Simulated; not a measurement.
Basis sets compared for C6H22Si6, a cluster cut from zinc blende SiC (hydrogen-capped). Charge 0, multiplicity 1. Geometry PBE-D4/def2-SVP. The program on 2 threads of AMD EPYC 7R13 on a shared host and a share (18 GiB) of an NVIDIA H100 80GB HBM3; times are rough, and most runs start from earlier orbitals.

```xyz
34

Si   -3.353    0.149    0.050
Si    0.483   -0.121   -2.340
Si   -1.745    1.531    2.425
Si    2.053    1.228   -0.023
Si   -0.366   -0.699    0.655
Si    3.466   -1.018   -1.756
C    -3.431    0.978    1.755
C     0.362    0.559   -0.570
C    -2.088   -1.263    0.093
C     1.750   -1.530   -2.384
C    -0.538    0.070    2.381
C     3.325   -0.177   -0.061
H    -2.937    1.168   -0.982
H    -4.713   -0.368   -0.348
H     0.926    0.978   -3.273
H    -0.865   -0.603   -2.820
H    -1.211    2.653    1.568
H    -1.885    2.064    3.830
H     2.490    2.323   -0.963
H     1.968    1.830    1.359
H     0.557   -1.894    0.726
H     4.078   -0.049   -2.735
H     4.374   -2.221   -1.670
H    -4.124    1.846    1.718
H    -3.870    0.251    2.474
H    -0.340    1.425   -0.599
H    -2.030   -1.740   -0.908
H    -2.451   -2.041    0.800
H     1.840   -1.918   -3.421
H     1.374   -2.367   -1.756
H     0.454    0.396    2.759
H    -0.907   -0.714    3.080
H     4.321    0.214    0.239
H     3.036   -0.940    0.695
```

Single mean-field runs in def2-TZVP are fitted with def2-universal-jkfit.

Binding counts from free atoms (Si triplet, C triplet, H doublet) in the same basis, without a counterpoise term.

```
           level  functions  energy (Eh)  HOMO (eV)  LUMO (eV)  binding per atom (eV)  wall time
 PBE-D4/def2-SVP        302   -1977.0015      -6.72      -0.42                   3.83      5.5 s
PBE0-D4/def2-SVP        302   -1977.2422      -7.95       0.36                   3.81      7.5 s
```

Q: Estimate the rows for PBE-D4/def2-TZVP (with forces), PBE0-D4/def2-TZVP.

A: 
| level | functions | energy (Eh) | HOMO (eV) | LUMO (eV) | binding per atom (eV) | wall time |
| --- | --- | --- | --- | --- | --- | --- |
| PBE-D4/def2-TZVP (with forces) | 540 | -1977.8727 | -6.77 | -0.68 | 3.82 | 7.5 s |
| PBE0-D4/def2-TZVP | 540 | -1978.1006 | -7.95 | 0.13 | 3.80 | 6 s |
